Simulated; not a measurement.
Reactions of CH₃GaO₂ (`O=[C](O)[GaH2]`).

Computed with an electronic-structure code on PBE0-D4/def2-TZVP structures; ΔE is electronic, products minus reactants. CCSD(T)/CBS is the MP2 limit (def2-TZVPP, def2-QZVPP) plus CCSD(T) − MP2 in def2-TZVPP, frozen cores. This one scheme is used for every species. DFT in def2-TZVPP. For Ga, Se outer-core shells are correlated without core-valence functions, which leaves a few kJ/mol of doubt a bond. Scalar relativity is left out up to krypton. Each species was taken in one conformer, which may not be the lowest.

```json
{"reaction": "`O=[C](O)[GaH2]` + H₂O → `[OH][GaH2]` + `O=CO`", "r2SCAN-D4 (kJ/mol)": "-81", "B97M-V (kJ/mol)": "-86", "B2PLYP (kJ/mol)": "-84", "PBE0-D4 (kJ/mol)": "-74"}
{"reaction": "`O=[C](O)[GaH2]` + NH₃ → `[NH2][GaH2]` + `O=CO`", "r2SCAN-D4 (kJ/mol)": "-63", "B97M-V (kJ/mol)": "-63", "B2PLYP (kJ/mol)": "-65", "PBE0-D4 (kJ/mol)": "-60"}
{"reaction": "`O=[C](O)[GaH2]` + H₂Se → `[GaH2][SeH]` + `O=CO`", "r2SCAN-D4 (kJ/mol)": "-129", "B97M-V (kJ/mol)": "-127", "B2PLYP (kJ/mol)": "-127", "PBE0-D4 (kJ/mol)": "-130"}
{"reaction": "`O=[C](O)[GaH2]` + H₂Se → `O=C(O)[SeH]` + `[GaH3]`", "r2SCAN-D4 (kJ/mol)": "10", "B97M-V (kJ/mol)": "4", "B2PLYP (kJ/mol)": "17", "PBE0-D4 (kJ/mol)": "13"}
{"reaction": "`O=[C](O)[GaH2]` + `O=CO` → `O=C(O)C(=O)O` + `[GaH3]`", "r2SCAN-D4 (kJ/mol)": "29", "B97M-V (kJ/mol)": "18", "B2PLYP (kJ/mol)": "37", "PBE0-D4 (kJ/mol)": "31"}
{"reaction": "`O=[C](O)[GaH2]` + `CCN` → `CC[NH][GaH2]` + `O=CO`", "r2SCAN-D4 (kJ/mol)": "-67", "B97M-V (kJ/mol)": "-68", "B2PLYP (kJ/mol)": "-68", "PBE0-D4 (kJ/mol)": "-64"}
{"reaction": "`O=[C](O)[GaH2]` + `C[SeH]` → `C[Se][GaH2]` + `O=CO`", "r2SCAN-D4 (kJ/mol)": "-126", "B97M-V (kJ/mol)": "-124", "B2PLYP (kJ/mol)": "-123", "PBE0-D4 (kJ/mol)": "-127"}
```

(1) Give the CCSD(T)/CBS values in the same order. (An estimate is asked.)

Largest T1 diagnostic: 0.017, for `O=[C](O)[GaH2]`.

Results:

(1) Computed: -76, -64, -127, 23, 39, -70, -126 kJ/mol.

Wall times of runs on species here (3 to 12 atoms): PBE0-D4/def2-TZVPP single point (15 runs), 0.2 to 6 s each; B97M-V/def2-TZVPP single point (15 runs), 0.55 to 14 s each; MP2/def2-QZVPP single point (8 runs), 8.5 to 59 s each; PBE0-D4/def2-TZVP vibrational analysis (15 runs), 0.8 s to 5.7 min each. They ran on 2 to 4 threads of various AMD EPYC, Arm Neoverse and Intel Xeon processors (where recorded). Some hosts were shared, so the times are rough. The program was a development build.
